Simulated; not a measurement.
Basis sets compared for Co(C5H4SeMe)(CO)2 (C8H7CoO2Se). The state is a singlet with charge 0. Geometry PBE-D4/def2-SVP. The program on 2 threads of AMD EPYC 7R13 on a shared host and a share (18 GiB) of an NVIDIA H100 80GB HBM3; times are rough, and most runs start from earlier orbitals.

```csv
atom,x (Å),y (Å),z (Å)
Co1,-1.469,0.221,-0.509
C2,0.471,-0.271,-0.010
Se3,1.553,-1.591,-0.886
C4,3.167,-1.283,0.197
C5,-0.367,-0.502,1.143
C6,-0.988,0.740,1.453
C7,-0.485,1.758,0.539
C8,0.425,1.143,-0.353
H9,3.939,-1.975,-0.191
H10,2.969,-1.510,1.261
H11,3.516,-0.240,0.082
H12,-0.510,-1.465,1.646
H13,-1.718,0.914,2.253
H14,-0.783,2.814,0.540
H15,0.978,1.612,-1.174
C16,-3.120,0.727,-0.575
O17,-4.231,1.074,-0.609
C18,-1.623,-0.752,-1.928
O19,-1.724,-1.415,-2.879
```

Single mean-field runs in def2-TZVP are fitted with def2-universal-jkfit. The restricted singlet is unstable towards broken spin symmetry in Hartree–Fock (as tested in another run); at PBE-D4/def2-SVP, PBE-D4/def2-TZVP, PBE0-D4/def2-SVP, PBE0-D4/def2-TZVP this wasn't settled.

Binding counts from free atoms (Co quartet, C triplet, Se triplet, H doublet, O triplet) in the same basis, without a counterpoise term.

```csv
level,functions,energy (Eh),HOMO (eV),LUMO (eV),binding per atom (eV),wall time
PBE-D4/def2-SVP,238,-4242.0114,-5.00,-2.49,5.14,3.2 s
PBE0-D4/def2-SVP,238,-4242.0431,-6.12,-1.06,4.87,3.8 s
```

Problem. Estimate the rows for PBE-D4/def2-TZVP (with forces), PBE0-D4/def2-TZVP (with forces).

Solution. 
| level | functions | energy (Eh) | HOMO (eV) | LUMO (eV) | binding per atom (eV) | wall time |
| --- | --- | --- | --- | --- | --- | --- |
| PBE-D4/def2-TZVP (with forces) | 445 | -4243.0119 | -5.17 | -2.64 | 5.04 | 3.4 s |
| PBE0-D4/def2-TZVP (with forces) | 445 | -4243.0367 | -6.23 | -1.17 | 4.80 | 4.3 s |
